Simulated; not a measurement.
Values are calculated unless marked as measured or tabulated.
Species: No49+. Configuration: [Kr] 4d10 4f7.

Level of theory: scalar-relativistic Kohn-Sham, PBEsol, spin-polarised, spherical densities, finite nucleus; open shells are filled with parallel spins first (spin-orbit coupling, left out, can overturn this in heavy ions); Fermi nuclear charge, rms radius 5.9 fm (estimated from 0.836 A^(1/3) + 0.57 fm) (a radial shooting solver on a logarithmic mesh with Libxc functionals).

Energy parts (eV):
| part | energy |
|---|---|
| total | -952016.22 |
| kinetic | 1185385.01 |
| electron-nucleus | -2344603.75 |
| Hartree | 220043.99 |
| exchange-correlation | -12841.47 |

Orbitals (lengths in bohr, moments of r in powers of bohr; r(max) is where P^2 peaks; r(90%) holds 90 % of the orbital's charge):
\begin{tabular}{lrrrr}
orbital & occ. & eigenvalue (eV) & r(90%) & r(max) \\ \hline
1s down & 1 & -152112.7 & 0.0218 & 0.006636 \\
1s up & 1 & -152112.7 & 0.0218 & 0.006636 \\
2s up & 1 & -31412.07 & 0.0765 & 0.04085 \\
2s down & 1 & -31411.48 & 0.0765 & 0.04085 \\
2p up & 3 & -25461.54 & 0.0770 & 0.03612 \\
2p down & 3 & -25460.94 & 0.0770 & 0.03612 \\
3s up & 1 & -9780.252 & 0.185 & 0.1164 \\
3s down & 1 & -9767.738 & 0.185 & 0.1164 \\
3p up & 3 & -8160.267 & 0.198 & 0.1218 \\
3p down & 3 & -8146.410 & 0.197 & 0.1217 \\
3d up & 5 & -6983.966 & 0.186 & 0.1001 \\
3d down & 5 & -6973.014 & 0.186 & 0.09998 \\
4s up & 1 & -4066.731 & 0.372 & 0.2536 \\
4s down & 1 & -4048.885 & 0.372 & 0.2537 \\
4p up & 3 & -3510.428 & 0.404 & 0.2738 \\
4p down & 3 & -3494.316 & 0.405 & 0.2740 \\
4d up & 5 & -3051.145 & 0.416 & 0.2726 \\
4d down & 5 & -3035.105 & 0.417 & 0.2729 \\
4f up & 7 & -2628.458 & 0.395 & 0.2260 \\
4f down & 0 & -2609.087 & 0.397 & 0.2265 \\
\end{tabular}

The highest occupied level is 4f up at -2628.5 eV. The spin density at the nucleus is -295.3 e/bohr^3 (1s 0.4, 2s -76.3, 3s -613.0, 4s 393.5). For comparison, the ionisation energy in NIST's Atomic Spectra Database is 2570 eV (theoretical). In exact Kohn-Sham theory the highest level is minus the ionisation energy, but local and semilocal functionals leave it too shallow, through self-interaction and a potential that decays too fast; potentials with the right tail come closer.

Run time: the calculation behind this took 0.22 s on one thread (processor not recorded).
